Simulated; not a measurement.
Values are calculated unless marked as measured or tabulated.
Species: Xe2+. Configuration: [Kr] 4d10 5s1.75 5p4.25 (fractional occupations, a model configuration). Code: a radial shooting solver on a logarithmic mesh with Libxc functionals. Model: non-relativistic Kohn-Sham, LDA (Slater exchange, Perdew-Wang correlation), spin-unpolarised, spherical densities, point nucleus; relativity is left out, which matters for an element this heavy.

Local quantities along the radius. ELF = 1/(1 + alpha^2) is the electron localisation function; alpha = (tau - tau_W)/tau_unif compares the Pauli kinetic energy density with that of the uniform gas; -r V(r) is the screened charge that the Kohn-Sham potential presents (atomic units); s = |grad rho|/(2 (3 pi^2)^(1/3) rho^(4/3)) is the reduced gradient.

r (bohr)    ELF    alpha  -r V(r)       s
0.001085  1.000  0.02038    53.71  0.3775
0.001263  1.000  0.02091    53.66  0.3800
0.001471  1.000  0.02155    53.60  0.3827
0.001712  1.000  0.02231    53.53  0.3861
0.001993  0.999  0.02324    53.46  0.3899
0.00232   0.999  0.02437    53.37  0.3944
0.002701  0.999  0.02576    53.26  0.3998
0.003145  0.999  0.02748    53.14  0.4061
0.003661  0.999  0.02963    53.00  0.4134
0.004262  0.999  0.03235    52.84  0.4222
0.004961  0.999  0.03584    52.65  0.4325
0.005776  0.998  0.04038    52.43  0.4448
0.006724  0.998  0.04640    52.17  0.4593
0.007828  0.997  0.05456    51.88  0.4765
0.009113  0.996  0.06586    51.53  0.4970
0.01061   0.993  0.08195    51.15  0.5212
0.01235   0.989   0.1055    50.70  0.5497
0.01438   0.980   0.1411    50.19  0.5827
0.01674   0.963   0.1966    49.62  0.6196
0.01949   0.925   0.2849    48.97  0.6583
0.02268   0.846   0.4269    48.23  0.6931
0.02641   0.704   0.6482    47.41  0.7118
0.03074   0.522   0.9578    46.49  0.6946
0.03579   0.376    1.290    45.47  0.6210
0.04167   0.318    1.465    44.34  0.4955
0.04851   0.353    1.352    43.10  0.3659
0.05647   0.471    1.060    41.73  0.2892
0.06574   0.615   0.7905    40.24  0.2813
0.07653   0.714   0.6325    38.63  0.3236
0.08909   0.739   0.5943    36.90  0.3916
0.1037    0.680   0.6853    35.05  0.4621
0.1198    0.543   0.9183    33.20  0.4998
0.1394    0.385    1.265    31.16  0.4598
0.1623    0.340    1.395    29.04  0.3352
0.189     0.443    1.122    26.87  0.2354
0.22      0.620   0.7824    24.67  0.2419
0.2561    0.737   0.5967    22.49  0.3322
0.2982    0.751   0.5762    20.36  0.4720
0.3471    0.618   0.7858    18.31  0.6324
0.4041    0.320    1.458    16.32  0.6970
0.4704    0.190    2.068    14.41  0.4560
0.5477    0.357    1.342    12.59  0.1960
0.6376    0.665   0.7096    10.87  0.2178
0.7422    0.775   0.5385    9.275  0.3602
0.8641    0.741   0.5916    7.863  0.5334
1.006     0.582   0.8479    6.667  0.7100
1.171     0.348    1.370    5.677  0.8150
1.363     0.241    1.775    4.879  0.7379
1.587     0.341    1.389    4.256  0.6001
1.848     0.593   0.8287    3.772  0.6228
2.151     0.748   0.5800    3.393  0.8104
2.504     0.756   0.5686    3.097   1.141
2.915     0.645   0.7418    2.863   1.679
3.394     0.411    1.196    2.667   2.601
3.951     0.157    2.317    2.497   4.305
4.599     0.033    5.397    2.346   7.731
5.354     0.004    15.40    2.220   15.30
6.233     0.000    55.29    2.125   33.93

On this mesh the ELF has minima near r = 0.042, 0.16, 0.47, 1.4 bohr, which separate the shells, and maxima near 0.089 (0.74), 0.30 (0.75), 0.74 (0.78), 2.5 (0.76).

Cost: the calculation behind this needed 0.11 s (wall time) on one thread of Arm Neoverse V2. The host was shared with other jobs, which can slow a run.
